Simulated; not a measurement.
All-electron atom: Ra LXXVI in [Ne] 3s2 3p1. All-electron calculation, Dirac Kohn-Sham, exchange-only PBE, spin-unpolarised, spherical densities, finite nucleus; open shells fill j = l - 1/2 first; Fermi nuclear charge, rms radius 5.7211 fm. Program: a radial shooting solver on a logarithmic mesh with Libxc functionals.

Radial electron density D(r) = 4 pi r^2 rho(r):

r (bohr)   D(r) (e/bohr)
0.0005693          8.141
0.0007065          11.12
0.0008769          15.08
0.00108            20.06
0.00134            26.73
0.001663           35.20
0.002064           45.70
0.002562           58.31
0.003179           72.82
0.003914           87.98
0.004858           103.8
0.006029           117.7
0.007483           127.5
0.009287           131.0
0.01153            127.4
0.01419            118.8
0.01761            109.4
0.02186            106.6
0.02713            114.9
0.03367            131.2
0.04179            142.6
0.05145            134.9
0.06386            104.5
0.07925            66.81
0.09836            42.29
0.1221             33.43
0.1503             26.73
0.1865             15.03
0.2315             4.982
0.2873            0.8619
0.3566           0.06797
0.4426          0.002065

D(r) has 2 maxima, at r = 0.00929, 0.0431 bohr, and minima at 0.0208 bohr, inside which lie 2.16 electrons.

Cost: the calculation behind this took 0.04 s (wall time) on one thread (processor not recorded).
